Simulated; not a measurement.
`F[SiH2][CH2][GeH3]` + `[SiH3]S` → `[SiH3]S[CH2][GeH3]` + `F[SiH3]`  (substitution at a C–Si bond)

Calculated with an electronic-structure code (gas phase, PBE0-D4/def2-TZVP geometries, no zero-point term in ΔE). CBS: MP2 limit from def2 TZ/QZ plus the TZ coupled-cluster correction, frozen cores. This one scheme is used for every species. For Ge outer-core shells are correlated without core-valence functions, which leaves a few kJ/mol of doubt a bond. Scalar relativity is left out up to krypton. Each species was taken in one conformer, which may not be the lowest.

| species | CCSD(T)/def2-SVP energy (Eh) |
| --- | --- |
| `F[SiH2][CH2][GeH3]` | -2506.00022 |
| `[SiH3]S` | -688.87891 |
| `[SiH3]S[CH2][GeH3]` | -2804.54171 |
| `F[SiH3]` | -390.31144 |

Task: Work out ΔE.

Result: ΔE = (-2804.54171) + (-390.31144) − (-2506.00022) − (-688.87891) = 0.02598 Eh = +68.2 kJ/mol. CCSD(T)/CBS gives +70.3 kJ/mol.

Largest T1 diagnostic among the species: 0.011.

The D4 term adds −3.5 kJ/mol with B3LYP and −1.9 kJ/mol with PBE0; it sums over pairs of atoms, weighted by their polarisabilities, and B3LYP, whose exchange is more repulsive, gets the larger term. From BLYP to BHLYP (50 % exact exchange), in def2-TZVPP and without D4, ΔE moves by +5.0 kJ/mol.

B3LYP here is the variant with VWN-RPA as its local correlation; programs differ in this.

Wall-clock times of runs on species here (5 to 12 atoms): PBE0-D4/def2-TZVPP single point (4 runs), 0.55 to 3.9 s each; PBE0-D4/def2-TZVP vibrational analysis (4 runs), 7.5 s to 3.5 min each. They ran on 2 to 4 threads of Arm Neoverse V2 (where recorded). Some hosts were shared with other jobs. The program was a development build.
